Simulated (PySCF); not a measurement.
Compound: C2H9FGeSi.
SMILES: `C[Si](C)(F)[GeH3]`

Jobs on this species (14 atoms, 76 electrons) with PySCF (density fitting). Hardware of each: an Intel Xeon Platinum 8488C with one thread, no GPU, on a shared host. The host was shared with other jobs, so the times are rough. Peak memory is the resident size of the whole Python process, interpreter and libraries included.

```csv
level and settings,work,basis functions,SCF cycles,wall time,peak memory
"delta-SCF UKS SCAN, pcX-1 on the ionised atom, pcseg-1 elsewhere, spin-free X2C","ΔSCF core ionisation, 4 holes",154,?,?,?
"delta-SCF UKS B3LYP, pcX-2 on the ionised atom, pcseg-1 elsewhere, spin-free X2C","ΔSCF core ionisation, 4 holes",174,?,?,?
"delta-SCF UKS HF, pcX-2 on the ionised atom, pcseg-1 elsewhere, spin-free X2C","ΔSCF core ionisation, 4 holes",174,50,24 s,0.69 GiB
"delta-SCF UKS PBE0, pcX-2 on the ionised atom, pcseg-1 elsewhere, spin-free X2C","ΔSCF core ionisation, 4 holes",174,51,39 s,0.78 GiB
"PBE0-D3(BJ)/def2-SVP, grid level 1",geometry optimisation from a GFN2-xTB start shaken at random,137,88,1.9 min,0.54 GiB
"delta-SCF UKS SCAN, pcX-2 on the ionised atom, pcseg-1 elsewhere, spin-free X2C","ΔSCF core ionisation, 4 holes",174,57,28 s,0.61 GiB
"delta-SCF UKS SCAN, def2-TZVP on the ionised atom, pcseg-1 elsewhere, spin-free X2C","ΔSCF core ionisation, 4 holes",151,56,27 s,0.49 GiB
"delta-SCF UKS SCAN, pcX-2 on the ionised atom, pcseg-1 elsewhere, non-relativistic","ΔSCF core ionisation, 4 holes",174,58,28 s,0.61 GiB
"delta-SCF UKS PBE, pcX-2 on the ionised atom, pcseg-1 elsewhere, spin-free X2C","ΔSCF core ionisation, 4 holes",174,57,20 s,0.62 GiB
```

**Question.** Fill in the missing figures.

**Answer.** 
- delta-SCF UKS SCAN, pcX-1 on the ionised atom, pcseg-1 elsewhere, spin-free X2C; ΔSCF core ionisation, 4 holes: 23 s, 0.48 GiB, 56 SCF cycles
- delta-SCF UKS B3LYP, pcX-2 on the ionised atom, pcseg-1 elsewhere, spin-free X2C; ΔSCF core ionisation, 4 holes: 40 s, 0.79 GiB, 52 SCF cycles

**Question.** What do all jobs in the table cost together?

**Answer.** About 5.7 min; the longest takes about 33 % of that, and about 5.7 times as long as the shortest.
